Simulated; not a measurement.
The magnesium ion Mg10+, 2 electrons, occupied as 1s1 2s1 (not the ground configuration).

Calculated with a radial shooting solver on a logarithmic mesh with Libxc functionals: non-relativistic Kohn-Sham, LDA (Slater exchange, Perdew-Wang correlation), spin-polarised, spherical densities, point nucleus; open shells are filled with parallel spins first.

Energy parts (Ry):
total: -174.55430
kinetic: 174.43044
electron-nucleus: -354.33132
Hartree: 13.96906
exchange-correlation: -8.62247

Orbitals (lengths in bohr, moments of r in powers of bohr; r(90%) holds 90 % of the orbital's charge):
orbital  occ.  eigenvalue (Ry)  r(90%)
1s up       1        -133.1897   0.224
2s up       1        -30.22843   0.799

The highest occupied level is 2s up at -411.28 eV. Spin moment in Bohr magnetons: 2. The density falls to 0.001 e/bohr^3 at r = 1.29 bohr. The spin density at the nucleus is 605.5 e/bohr^3 (1s 544.3, 2s 61.2), a Fermi contact field of 3.17e+04 T. Virial ratio -V/T = 2.00071. Summed over all electrons, <r^2> = 0.3420 bohr^2, which gives a Langevin (diamagnetic) susceptibility term of -0.271 x 10^-6 cm^3/mol. The electron density at the nucleus is 605.5 e/bohr^3.

Run time: the run behind this took 0.03 s of wall time on one thread (processor not recorded).
